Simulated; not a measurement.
iminoborane (H$_{2}$BN), singlet, geometry from GFN2-xTB.

The program was given this input:
Input:
```yaml
crystal:
  periodic: [false, false, false]
  atoms:
    - {symbol: B, position_ang: [0.69743449, 0.01758553, 0.01585591]}
    - {symbol: N, position_ang: [-0.54198802, -0.01075454, -0.01043728]}
    - {symbol: H, position_ang: [1.83680038, 0.04037551, 0.03791482]}
    - {symbol: H, position_ang: [-1.53005672, -0.05302143, -0.04413341]}
basis:
  gaussian:
    orbitals: 3-21G.json
hamiltonian:
  xc: b3lyp
  dispersion: d4
```
The basis file holds 3-21G in the JSON format of the Basis Set Exchange.

Q: Estimate the number of basis functions that B3LYP-D4/3-21G returns for this input.

A: 22

Q: Estimate the total energy that B3LYP-D4/3-21G returns for this input.

A: -80.3646 Eh
